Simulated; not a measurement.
Results of a calculation; reference values are marked as such.
Q: All-electron atom: Es41+ in [Kr] 4d10 4f12. Level of theory: Dirac Kohn-Sham, PBE, spin-unpolarised, spherical densities, finite nucleus; open shells fill j = l - 1/2 first; Fermi nuclear charge, rms radius 5.85 fm (estimated from 0.836 A^(1/3) + 0.57 fm) (a radial shooting solver on a logarithmic mesh with Libxc functionals). Some entries of the table are withheld. Estimate them.

orbital,occ.,eigenvalue (eV),<1/r> (bohr^-1)
1s1/2,2,-140139.6,140.6
2s1/2,2,-28161.73,36.20
2p1/2,2,(1),36.25
2p3/2,4,(2),24.84
3s1/2,2,-8368.179,13.08
3p1/2,2,(3),13.01
3p3/2,4,(4),9.980
3d3/2,4,-6047.575,9.881
3d5/2,6,-5792.651,9.320
4s1/2,2,-3240.446,5.726
4p1/2,2,-3057.824,5.630
4p3/2,4,-2685.466,4.601
4d3/2,4,-2397.309,4.448
4d5/2,6,-2328.600,4.255
4f5/2,6,-1955.252,4.047
4f7/2,6,-1935.257,3.975

A: 
(1) 2p1/2 eigenvalue (eV): -27320.15
(2) 2p3/2 eigenvalue (eV): -21765.11
(3) 3p1/2 eigenvalue (eV): -7976.170
(4) 3p3/2 eigenvalue (eV): -6664.151

Time and hardware: the run behind this took 0.13 s of wall time on one thread (processor not recorded).
